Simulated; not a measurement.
The numbers below are computed, except where a source is named.
Species: neutral cadmium. Configuration: [Kr] 4d10 5s2 (the NIST ground configuration).

Level of theory: Dirac Kohn-Sham, PBEsol, spin-unpolarised, spherical densities, finite nucleus; Fermi nuclear charge, rms radius 4.6087 fm (a radial shooting solver on a logarithmic mesh with Libxc functionals).

Energy parts (Ry):
total: -11186.60869
kinetic: 11729.03885
electron-nucleus: -27146.55722
Hartree: 4534.99627
exchange-correlation: -304.08659

Orbitals (lengths in bohr, moments of r in powers of bohr; <r^-3> diverges for s and p1/2):
1s1/2: occ. 2; eigenvalue (Ry) -1947.246; <r^2> 0.001251; <r^4> 4.070e-06; small-component weight 3.09e-02
2s1/2: occ. 2; eigenvalue (Ry) -289.0356; <r^2> 0.02039; <r^4> 0.0007171; small-component weight 6.50e-03
2p1/2: occ. 2; eigenvalue (Ry) -269.1265; <r^2> 0.01521; <r^4> 0.0004652; small-component weight 6.52e-03
2p3/2: occ. 4; eigenvalue (Ry) -254.9928; <r^2> 0.01652; <r^4> 0.0005397; <r^-3> 3748; small-component weight 6.25e-03
3s1/2: occ. 2; eigenvalue (Ry) -53.85540; <r^2> 0.1470; <r^4> 0.03310; small-component weight 1.85e-03
3p1/2: occ. 2; eigenvalue (Ry) -45.87470; <r^2> 0.1421; <r^4> 0.03254; small-component weight 1.79e-03
3p3/2: occ. 4; eigenvalue (Ry) -43.35056; <r^2> 0.1510; <r^4> 0.03661; <r^-3> 681.2; small-component weight 1.72e-03
3d3/2: occ. 4; eigenvalue (Ry) -29.21175; <r^2> 0.1319; <r^4> 0.03248; <r^-3> 105.5; small-component weight 1.60e-03
3d5/2: occ. 6; eigenvalue (Ry) -28.69861; <r^2> 0.1345; <r^4> 0.03372; <r^-3> 99.05; small-component weight 1.58e-03
4s1/2: occ. 2; eigenvalue (Ry) -7.77143; <r^2> 0.8760; <r^4> 1.156; small-component weight 4.79e-04
4p1/2: occ. 2; eigenvalue (Ry) -5.21086; <r^2> 1.011; <r^4> 1.615; small-component weight 4.20e-04
4p3/2: occ. 4; eigenvalue (Ry) -4.78095; <r^2> 1.080; <r^4> 1.850; <r^-3> 115.8; small-component weight 3.97e-04
4d3/2: occ. 4; eigenvalue (Ry) -0.89304; <r^2> 1.997; <r^4> 8.417; <r^-3> 10.88; small-component weight 2.44e-04
4d5/2: occ. 6; eigenvalue (Ry) -0.84174; <r^2> 2.068; <r^4> 9.110; <r^-3> 10.04; small-component weight 2.37e-04
5s1/2: occ. 2; eigenvalue (Ry) -0.41896; <r^2> 9.613; <r^4> 159.1; small-component weight 4.56e-05

The highest occupied level is 5s1/2 at -5.700 eV. Summed over all electrons, <r^2> = 50.37 bohr^2, which gives a Langevin (diamagnetic) susceptibility term of -39.9 x 10^-6 cm^3/mol. For comparison, the ionisation energy in NIST's Atomic Spectra Database is 8.994 eV (measured). In exact Kohn-Sham theory the highest level is minus the ionisation energy, but local and semilocal functionals leave it too shallow, through self-interaction and a potential that decays too fast; potentials with the right tail come closer.

Cost: the calculation behind this took 0.13 s (wall time) on one thread (processor not recorded).
